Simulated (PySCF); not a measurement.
Geometry:
| atom | x (Å) | y (Å) | z (Å) |
| --- | --- | --- | --- |
| Ru1 | 0.086 | 0.232 | -0.434 |
| C2 | 0.818 | -0.955 | 1.310 |
| C3 | -0.610 | -0.966 | 1.335 |
| C4 | -1.072 | 0.369 | 1.478 |
| C5 | 0.082 | 1.223 | 1.570 |
| C6 | 1.238 | 0.407 | 1.477 |
| H7 | 1.469 | -1.826 | 1.248 |
| H8 | -1.242 | -1.850 | 1.246 |
| H9 | -2.113 | 0.684 | 1.550 |
| H10 | 0.070 | 2.303 | 1.719 |
| H11 | 2.269 | 0.756 | 1.526 |
| C12 | 1.643 | 0.418 | -1.506 |
| O13 | 2.596 | 0.534 | -2.109 |
| C14 | -0.785 | 1.652 | -1.349 |
| O15 | -1.314 | 2.518 | -1.856 |
| C16 | -0.642 | -1.069 | -1.682 |
| N17 | -1.084 | -1.866 | -2.404 |
| H18 | -1.466 | -2.547 | -3.040 |

Total charge +1.

Geometry: PBE0-D3(BJ)/def2-SVP; GIAO shifts from PySCF 2.14.0 with density-fitted response routines, gas phase, scalar relativity only through the core potential, averaged over equivalent atoms.

At wB97X-D/pcSseg-1 (def2-TZVP on Ru) (257 basis functions, 3.5 min wall time on 1 thread of an AMD EPYC, shared host):
```json
{"atoms": "C12/C14", "δ (ppm)": "217.7"}
{"atoms": "C16", "δ (ppm)": "171.3"}
{"atoms": "C2/C3/C4/C5/C6", "δ (ppm)": "94.2"}
{"atoms": "H7/H8/H9/H10/H11", "δ (ppm)": "5.55"}
{"atoms": "H18", "δ (ppm)": "5.05"}
{"atoms": "O13/O15", "δ (ppm)": "439.9"}
{"atoms": "N17", "δ (ppm)": "192.7"}
```

Shifts are taken against calculated references (same method and geometry level): 13C (184.54 ppm), 1H (31.38 ppm) against TMS; H2O for 17O (333.19 ppm); NH3 for 15N (263.98 ppm).

Problem. What do these become at PBE0/pcSseg-1 (def2-TZVP on Ru)?

Solution. 
```csv
atoms,δ at PBE0/pcSseg-1 (def2-TZVP on Ru),change
C12/C14,215.1,-2.6
C16,168.9,-2.4
C2/C3/C4/C5/C6,94.4,+0.2
H7/H8/H9/H10/H11,5.61,+0.06
H18,5.04,-0.01
O13/O15,438.0,-1.9
N17,190.3,-2.4
```

References, each an isolated molecule treated in the same way: 13C (184.41 ppm) and 1H (31.27 ppm) vs TMS; 17O (334.56 ppm) against H2O; NH3 for 15N (265.67 ppm).

The largest change is at C12/C14 (carbon bonded to O, Ru). Cost: 257 basis functions, 3.4 min wall time on 1 thread of an AMD EPYC, shared host. The order of the carbon signals is the same at both levels.

Ru is described by an effective core potential, so it has no shielding of its own here; spin–orbit effects on the atoms bonded to it, which can be large, are absent, and the values of these neighbours are rough. The averaged C atoms aren't alike in the static structure (σ from 79 to 101 ppm); the average presumes fast exchange among these sites. Unscaled 17O shifts of doubly bonded oxygen tend to come out too high, by tens of ppm or more. Experimental scales use liquid or dissolved standards, which lie at an offset from isolated NH3 (liquid NH3: subtract about 20 ppm) and H2O (liquid H2O: subtract about 36 ppm). Unscaled 15N shifts of sp2 nitrogen come out 20 to 40 ppm too high even then.
